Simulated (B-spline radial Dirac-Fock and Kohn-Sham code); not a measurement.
## Core and valence levels of Bk²⁴⁺

System: the Bk²⁴⁺ ion in the configuration [Xe] 4f14 5d5; nuclear rms radius 5.8153 fm (A = 247).

Input file task.json (cfg lists n, l and occupation; rrms is the nuclear radius in fm):

```json
{"items": [{
  "Z": 97,
  "q": 24,
  "cfg": [[1, 0, 2], [2, 0, 2], [2, 1, 6], [3, 0, 2], [3, 1, 6], [3, 2, 10], [4, 0, 2], [4, 1, 6], [4, 2, 10], [4, 3, 14], [5, 0, 2], [5, 1, 6], [5, 2, 5]],
  "A": 247,
  "rrms": 5.8153,
  "do": ["binding"]
}]}
```

Command: `python xray_run.py task.json out`

Model: multi-electron Dirac-Fock with separately optimised hole states, Breit and Lamb-shift corrections added in first order. Program: a radial atomic solver. Correlation energy is missing from these numbers. Energies are counted from the vacuum level.

All terms are in eV, carry their sign (relaxation lowers the binding energy) and add up to the binding energy; ⟨r⟩ is the mean radius of the orbital in the initial state.

| subshell | −ε (Koopmans) | relaxation | Breit | QED | binding energy | ⟨r⟩ (bohr) |
| --- | --- | --- | --- | --- | --- | --- |
| K (1s) | 133156.1 | -97.55 | -578.69 | -309.88 | 132170.0 | 0.013 |
| L1 (2s) | 26066.9 | -53.67 | -74.07 | -53.12 | 25886.0 | 0.052 |
| L2 (2p1/2) | 25178.5 | -59.87 | -122.51 | -5.59 | 24990.5 | 0.042 |
| L3 (2p3/2) | 20176.7 | -52.70 | -62.61 | -7.26 | 20054.1 | 0.053 |
| M1 (3s) | 7221.0 | -26.14 | -15.18 | -12.49 | 7167.2 | 0.136 |
| M2 (3p1/2) | 6816.3 | -27.84 | -25.36 | -1.70 | 6761.4 | 0.127 |
| M3 (3p3/2) | 5635.5 | -24.04 | -12.18 | -2.00 | 5597.2 | 0.146 |
| M4 (3d3/2) | 5006.9 | -27.83 | -11.07 | 0.83 | 4968.9 | 0.126 |
| M5 (3d5/2) | 4776.5 | -26.60 | -7.40 | 0.27 | 4742.8 | 0.132 |
| N1 (4s) | 2367.8 | -8.14 | -3.79 | -3.41 | 2352.5 | 0.293 |
| N2 (4p1/2) | 2180.8 | -8.36 | -6.35 | -0.39 | 2165.7 | 0.290 |
| N3 (4p3/2) | 1858.6 | -6.66 | -2.70 | -0.49 | 1848.7 | 0.326 |
| N4 (4d3/2) | 1562.5 | -7.12 | -2.14 | 0.25 | 1553.5 | 0.320 |
| N5 (4d5/2) | 1503.8 | -6.62 | -1.23 | 0.11 | 1496.0 | 0.331 |
| N6 (4f5/2) | 1115.2 | -7.57 | -0.34 | 0.24 | 1107.5 | 0.314 |
| N7 (4f7/2) | 1099.3 | -7.30 | 0.07 | 0.18 | 1092.2 | 0.319 |
| O1 (5s) | 964.5 | -1.25 | -1.09 | -0.97 | 961.2 | 0.584 |
| O2 (5p1/2) | 881.6 | -1.24 | -1.73 | -0.10 | 878.5 | 0.597 |
| O3 (5p3/2) | 790.7 | -0.93 | -0.72 | -0.13 | 788.9 | 0.658 |
| O4,5 (5d) | 659.9 | -0.77 | -0.36 | 0.05 | 658.8 | 0.710 |

For the deepest level, K (1s), the Breit terms make up -0.438 % of the binding energy, QED -0.234 % and orbital relaxation -0.074 %.

Spin-orbit splittings: 2p 4936.4 eV, 3p 1164.2 eV, 3d 226.1 eV, 4p 317.0 eV, 4d 57.50 eV, 4f 15.28 eV, 5p 89.65 eV.

Going to the tabulated ground configuration of the next ion removes an electron from O4,5 (5d), computed at 658.8 eV. NIST lists 652 ± 4 eV as the ionisation energy of this species (theoretical), -6.82 eV from the computed value. Where a p, d or f shell is open in either ion the computed value averages over both j values and all terms, while the table refers to the lowest levels; that difference holds spin-orbit splitting (largest in heavy or highly charged ions), term energies where several electrons share open shells, and correlation, and it can reach 10 % or more.
